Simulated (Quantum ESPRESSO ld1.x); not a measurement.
Values are calculated unless marked as measured or tabulated.
Cf25+, 73 electrons, occupied as [Xe] 4f14 5d5. Level of theory: scalar-relativistic Kohn-Sham, revPBE, spin-unpolarised, spherical densities, point nucleus (ld1.x of Quantum ESPRESSO 7.5).

Unscreened Slater integrals over Kohn-Sham orbitals (hartree). Empty in this configuration: 6s.

| integral | value |
|---|---|
| F0(5d,5d) | 1.3079 |
| F2(5d,5d) | 0.69608 |
| F4(5d,5d) | 0.48182 |
| F0(5d,5p) | 1.3629 |
| F2(5d,5p) | 0.72269 |
| G1(5d,5p) | 0.90965 |
| G3(5d,5p) | 0.58051 |
| F0(5d,5s) | 1.4175 |
| G2(5d,5s) | 0.65389 |
| F0(5d,4f) | 1.6317 |
| F2(5d,4f) | 0.48883 |
| F4(5d,4f) | 0.24715 |
| G1(5d,4f) | 0.13942 |
| G3(5d,4f) | 0.15018 |
| G5(5d,4f) | 0.12722 |
| F0(5d,6s) | 1.0284 |
| G2(5d,6s) | 0.17259 |
| F0(5p,5p) | 1.4289 |
| F2(5p,5p) | 0.77139 |
| F0(5p,5s) | 1.4955 |
| G1(5p,5s) | 0.98539 |
| F0(5p,4f) | 1.7484 |
| F2(5p,4f) | 0.56822 |
| G2(5p,4f) | 0.17108 |
| G4(5p,4f) | 0.16066 |
| F0(5p,6s) | 1.0507 |
| G1(5p,6s) | 0.11448 |
| F0(5s,5s) | 1.5782 |
| F0(5s,4f) | 1.8936 |
| G3(5s,4f) | 0.21981 |
| F0(5s,6s) | 1.0738 |
| G0(5s,6s) | 0.073645 |
| F0(4f,4f) | 2.9160 |
| F2(4f,4f) | 1.5218 |
| F4(4f,4f) | 0.98718 |
| F6(4f,4f) | 0.72029 |
| F0(4f,6s) | 1.1773 |
| G3(4f,6s) | 0.058758 |
| F0(6s,6s) | 0.90221 |

Derived for the open shells (J is the average intra-shell exchange parameter used in DFT+U). 5d: Racah B = F2/49 - 5 F4/441 = 0.008743 hartree, C = 35 F4/441 = 0.03824 hartree, C/B = 4.37, F4/F2 = 0.692, J = (F2 + F4)/14 = 0.08414 hartree.

Cost: the run behind this took 0.81 s on one thread of Intel Xeon at 2.6 GHz. The host was shared with other jobs, which can slow a run.
